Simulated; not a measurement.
Computed with an electronic-structure code on PBE0-D4/def2-TZVP structures; ΔE is electronic, products minus reactants. CCSD(T)/CBS is the MP2 limit (def2-TZVPP, def2-QZVPP) plus CCSD(T) − MP2 in def2-TZVPP, frozen cores. DFT in def2-TZVPP. For Ge outer-core shells are correlated without core-valence functions, which leaves a few kJ/mol of doubt a bond. Scalar relativity is left out up to krypton. Each species was taken in one conformer, which may not be the lowest.

`CC(C)(C)[CH2][AlH][Cl]` + `[OH][Ge][F]` → `CC(C)(C)[O][Ge][F]` + `[CH3][AlH][Cl]`  (substitution at a C–C bond)

`CC(C)(C)[CH2][AlH][Cl]`:

Cartesian coordinates in Å:
```
C -0.314 -1.439 -0.696
C 0.158 -0.015 -0.417
C 1.366 -0.057 0.518
C 0.563 0.648 -1.731
C -0.970 0.790 0.257
Al -1.253 0.235 2.108
Cl -1.086 1.694 3.621
H 0.479 -2.030 -1.163
H -1.173 -1.438 -1.373
H -0.615 -1.954 0.222
H 2.211 -0.584 0.066
H 1.134 -0.596 1.451
H 1.698 0.950 0.786
H 1.354 0.082 -2.233
H -0.290 0.710 -2.411
H 0.931 1.663 -1.560
H -0.707 1.854 0.274
H -1.890 0.711 -0.334
H -1.593 -1.224 2.614
```

`[OH][Ge][F]`:

Z-matrix (Å, degrees):
```
O
Ge 1 1.771
H 1 0.964 2 113.8
F 2 1.767 1 97.0 3 0.0
```

`CC(C)(C)[O][Ge][F]`:

Z-matrix (Å, degrees):
```
C
C 1 1.520
H 1 1.092 2 110.3
H 1 1.092 2 110.6 3 120.2
H 1 1.092 2 110.3 3 -119.7
C 2 1.522 1 110.6 3 178.2
C 2 1.522 1 110.6 3 -58.4
O 2 1.435 1 105.7 3 59.9
H 6 1.092 2 110.3 1 60.1
H 6 1.092 2 110.2 1 -59.3
H 6 1.091 2 110.7 1 -179.9
H 7 1.091 2 110.7 1 180.0
H 7 1.093 2 110.3 1 -60.0
H 7 1.092 2 110.1 1 59.3
Ge 8 1.758 2 135.8 1 -180.0
F 15 1.774 8 101.2 2 -0.0
```

`[CH3][AlH][Cl]`:

```xyz
7

C     0.781   -0.075    0.515
Al   -0.826    0.220   -0.527
Cl   -1.822   -1.428   -1.377
H     1.625    0.473    0.083
H     1.055   -1.130    0.574
H     0.655    0.304    1.534
H    -1.468    1.636   -0.802
```

```json
{"level": "LC-ωPBE", "ΔE (kJ/mol)": "12.2"}
{"level": "MP2/def2-SVP", "ΔE (kJ/mol)": "6.8"}
```

Problem. What does CCSD(T)/CBS give? (Estimate.)

Solution. Computed: +13.1 kJ/mol. The listed levels differ from it by -0.9, -6.3 kJ/mol.

Largest T1 diagnostic among the species: 0.015.

From PBE to PBE0 (25 % exact exchange), in def2-TZVPP and without D4, ΔE moves by +3.1 kJ/mol. At CCSD(T), def2-SVP lies −12.5 kJ/mol from the extrapolated value and def2-TZVPP −0.6 kJ/mol. The D4 term adds +3.3 kJ/mol with B3LYP and +2.0 kJ/mol with PBE0; it sums over pairs of atoms, weighted by their polarisabilities, and B3LYP, whose exchange is more repulsive, gets the larger term.

B3LYP here is the variant with VWN-RPA as its local correlation; programs differ in this.

CCSD(T)/CBS has its own doubt, a few kJ/mol and more with outer-core shells, so smaller differences from it don't rank the levels.

Wall-clock times of runs on species here (4 to 19 atoms): CCSD(T)/def2-SVP single point (4 runs), 0.8 to 13 s each on 2 to 3 threads, plus one NVIDIA H100 GPU for 2 of the runs; PBE0-D4/def2-TZVPP single point (4 runs), 0.65 to 14 s each on 2 to 3 threads, plus one NVIDIA H100 GPU for 2 of the runs; LC-wPBE/def2-TZVPP single point (2 runs), 2.7 to 14 s each on one NVIDIA H100 GPU, with 2 to 3 threads; CCSD(T)/def2-TZVPP single point (4 runs), 5 to 31 s each on 2 to 3 threads, plus one NVIDIA H100 GPU for 2 of the runs; PBE0-D4/def2-TZVP relaxation (4 runs), 7 to 36 s each on 2 to 3 threads, plus one NVIDIA H100 GPU for 2 of the runs; PBE0-D4/def2-TZVP vibrational analysis (3 runs), 16 s to 1.9 min each on 2 to 3 threads, plus one NVIDIA H100 GPU for one of the runs. The processor wasn't recorded. Some GPUs were shared, so the times are rough. The program was a development build.
